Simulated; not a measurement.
Values are calculated unless marked as measured or tabulated.
Ra+, configuration [Rn] 7s1.

Level of theory: scalar-relativistic Kohn-Sham, exchange-only LDA, spin-polarised, spherical densities, finite nucleus; open shells are filled with parallel spins first (spin-orbit coupling, left out, can overturn this in heavy ions); Fermi nuclear charge, rms radius 5.7211 fm (a radial shooting solver on a logarithmic mesh with Libxc functionals).

Energy parts (Ry):
total: -49881.5568
kinetic: 57603.4461
electron-nucleus: -125414.4409
Hartree: 18757.4657
exchange: -828.0278

Orbitals (lengths in bohr, moments of r in powers of bohr):
| orbital | occ. | eigenvalue (Ry) | <r^2> | <r^4> |
|---|---|---|---|---|
| 1s up | 1 | -7647.108 | 0.0002967 | 2.480e-07 |
| 1s down | 1 | -7647.107 | 0.0002967 | 2.480e-07 |
| 2s up | 1 | -1405.846 | 0.004458 | 0.00003469 |
| 2s down | 1 | -1405.846 | 0.004458 | 0.00003469 |
| 2p up | 3 | -1185.773 | 0.003898 | 0.00003026 |
| 2p down | 3 | -1185.773 | 0.003898 | 0.00003026 |
| 3s up | 1 | -348.9220 | 0.02858 | 0.001230 |
| 3s down | 1 | -348.9218 | 0.02858 | 0.001230 |
| 3p up | 3 | -287.0671 | 0.03015 | 0.001422 |
| 3p down | 3 | -287.0669 | 0.03015 | 0.001422 |
| 3d up | 5 | -229.4291 | 0.02503 | 0.001093 |
| 3d down | 5 | -229.4289 | 0.02503 | 0.001093 |
| 4s up | 1 | -85.74437 | 0.1337 | 0.02562 |
| 4s down | 1 | -85.74403 | 0.1337 | 0.02562 |
| 4p up | 3 | -65.49129 | 0.1546 | 0.03498 |
| 4p down | 3 | -65.49092 | 0.1546 | 0.03498 |
| 4d up | 5 | -43.79746 | 0.1703 | 0.04495 |
| 4d down | 5 | -43.79705 | 0.1703 | 0.04495 |
| 4f up | 7 | -20.33282 | 0.1773 | 0.05770 |
| 4f down | 7 | -20.33241 | 0.1773 | 0.05770 |
| 5s up | 1 | -18.10207 | 0.5984 | 0.5056 |
| 5s down | 1 | -18.10124 | 0.5983 | 0.5055 |
| 5p up | 3 | -12.03115 | 0.7659 | 0.8469 |
| 5p down | 3 | -12.03002 | 0.7658 | 0.8467 |
| 5d up | 5 | -5.39494 | 1.133 | 1.989 |
| 5d down | 5 | -5.39324 | 1.133 | 1.988 |
| 6s up | 1 | -2.90051 | 3.140 | 14.37 |
| 6s down | 1 | -2.89638 | 3.124 | 14.15 |
| 6p up | 3 | -1.55249 | 4.999 | 38.27 |
| 6p down | 3 | -1.53866 | 4.870 | 35.74 |
| 7s up | 1 | -0.55640 | 21.08 | 644.7 |
| 7s down | 0 | -0.45395 | 20.65 | 645.2 |
| 6d up | 0 | -0.41920 | 16.29 | 454.8 |
| 6d down | 0 | -0.34498 | 14.56 | 382.5 |
| 7p up | 0 | -0.33500 | 35.93 | 1877 |
| 7p down | 0 | -0.23328 | 43.48 | 2999 |

The highest occupied level is 7s up at -7.570 eV. The density falls to 0.001 e/bohr^3 at r = 4.80 bohr. Summed over all electrons, <r^2> = 79.97 bohr^2, which gives a Langevin (diamagnetic) susceptibility term of -63.3 x 10^-6 cm^3/mol. The spin density at the nucleus is 99.3 e/bohr^3 (1s 0.3, 2s 0.1, 3s 0.0, 4s 0.0, 5s -0.2, 6s -2.3, 7s 101.4). The electron density at the nucleus is 4.827e+06 e/bohr^3 (large components only).

Run time: the calculation behind this took 11 s of wall time on one thread (processor not recorded).
